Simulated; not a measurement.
Results of a calculation; reference values are marked as such.
The nuclear charge of the curium ion Cm+ is varied continuously with 95 electrons held in [Rn] 5f7 7s2. Code: a radial shooting solver on a logarithmic mesh with Libxc functionals. Model: Dirac Kohn-Sham, BLYP, spin-unpolarised, spherical densities, point nucleus; open shells are shared between the two j in proportion to 2j + 1. By the Hellmann-Feynman theorem dE/dZ = E(electron-nucleus)/Z, the electronic potential at the nucleus.

Z     E (hartree)  E(electron-nucleus)/Z (hartree)   HOMO  e(HOMO) (eV)  <r> HOMO (bohr)
95.5  -30942.8857                         -845.291  7s1/2        -6.909            3.737
95.6  -31027.4968                         -846.931  7s1/2        -7.585            3.680
95.7  -31112.2720                         -848.574  7s1/2        -8.277            3.626
95.8  -31197.2116                         -850.219  7s1/2        -8.984            3.575
95.9  -31282.3159                         -851.867  7s1/2        -9.706            3.526
96    -31367.5852                         -853.518  7s1/2       -10.442            3.479
96.1  -31453.0196                         -855.171  7s1/2       -11.192            3.434
96.2  -31538.6194                         -856.827  7s1/2       -11.956            3.391
96.3  -31624.3850                         -858.485  7s1/2       -12.733            3.350
96.4  -31710.3166                         -860.147  7s1/2       -13.523            3.310
96.5  -31796.4145                         -861.811  7s1/2       -14.326            3.272
96.6  -31882.6790                         -863.478  7s1/2       -15.141            3.235
96.7  -31969.1103                         -865.149  7s1/2       -15.969            3.200
96.8  -32055.7088                         -866.822  7s1/2       -16.809            3.165
96.9  -32142.4748                         -868.498  7s1/2       -17.661            3.132
97    -32229.4085                         -870.177  7s1/2       -18.525            3.100

The central difference of E at Z = 96 is -853.518 hartree, to compare with the third column; the second derivative is -16.5 hartree.

Run times: 16 timed runs behind this took 0.23 to 0.26 s of wall time each (median 0.24 s), on one thread (processor not recorded).
